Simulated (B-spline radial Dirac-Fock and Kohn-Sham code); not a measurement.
**Binding energies of No²⁵⁺**

System: No²⁵⁺, [Xe] 4f14 5d9; nuclear rms radius 5.8989 fm (A = 259).

Input of the calculation (task.json; shells as n, l, electrons):

```json
{"items": [{
  "Z": 102,
  "q": 25,
  "cfg": [[1, 0, 2], [2, 0, 2], [2, 1, 6], [3, 0, 2], [3, 1, 6], [3, 2, 10], [4, 0, 2], [4, 1, 6], [4, 2, 10], [4, 3, 14], [5, 0, 2], [5, 1, 6], [5, 2, 9]],
  "A": 259,
  "rrms": 5.8989,
  "do": ["binding"]
}]}
```

Launch: `python xray_run.py task.json out`

Method: relaxed Dirac-Fock hole states (ΔSCF) with Breit and QED corrections and a finite nucleus. Computed with an atomic code on a B-spline grid. Correlation and solid-state effects are left out. Energies are counted from the vacuum level. Subshells whose hole state is unreliable or did not converge are left out.

All terms are in eV, carry their sign (relaxation lowers the binding energy) and add up to the binding energy; ⟨r⟩ is the mean radius of the orbital in the initial state.

```tsv
subshell	−ε (Koopmans)	relaxation	Gaunt	retardation	self-energy	vacuum polarisation	binding energy	⟨r⟩ (bohr)
1s	151037.4	-103.52	-768.53	74.98	-527.37	155.26	149868.3	0.012
2s	30114.8	-56.93	-99.65	8.15	-93.11	27.00	29900.2	0.048
2p1/2	29149.4	-63.70	-166.00	14.20	-13.67	4.68	28924.9	0.038
2p3/2	22658.1	-55.08	-98.61	24.98	-8.69	-0.74	22519.9	0.050
3s	8416.1	-28.08	-20.98	1.83	-21.89	6.44	8353.4	0.125
3p1/2	7972.6	-29.97	-34.21	2.31	-3.83	1.25	7908.1	0.117
3p3/2	6422.7	-25.42	-19.85	5.28	-2.44	-0.23	6380.1	0.138
3d3/2	5741.6	-29.42	-15.16	1.56	1.23	-0.26	5699.5	0.118
4s	2776.0	-9.37	-5.39	0.49	-6.10	1.81	2757.4	0.269
4p1/2	2568.1	-9.67	-8.74	0.57	-0.97	0.34	2549.6	0.266
4p3/2	2135.7	-7.61	-4.65	1.37	-0.60	-0.08	2124.1	0.304
4d3/2	1810.4	-8.06	-2.98	0.27	0.37	-0.08	1800.0	0.297
4f5/2	1305.8	-8.72	-0.44	-0.07	0.36	-0.06	1296.9	0.289
4f7/2	1284.5	-8.41	0.07	-0.06	0.28	-0.06	1276.3	0.294
5s	1115.5	-1.66	-1.57	0.15	-1.77	0.53	1111.2	0.535
5p1/2	1023.3	-1.63	-2.42	0.16	-0.26	0.10	1019.2	0.546
5p3/2	899.2	-1.19	-1.27	0.40	-0.16	-0.03	897.0	0.609
5d	744.9	-1.03	-0.54	0.08	0.08	-0.02	743.5	0.657
```

For the deepest level, K (1s), the Breit terms make up -0.463 % of the binding energy, QED -0.248 % and orbital relaxation -0.069 %.

Spin-orbit splittings: 2p 6405.0 eV, 3p 1528.0 eV, 4p 425.5 eV, 4f 20.60 eV, 5p 122.3 eV.

Going to the tabulated ground configuration of the next ion removes an electron from O4,5 (5d), computed at 743.5 eV. NIST lists 734 ± 4 eV as the ionisation energy of this species (theoretical), -9.49 eV from the computed value. Where a p, d or f shell is open in either ion the computed value averages over both j values and all terms, while the table refers to the lowest levels; that difference holds spin-orbit splitting (largest in heavy or highly charged ions), term energies where several electrons share open shells, and correlation, and it can reach 10 % or more.
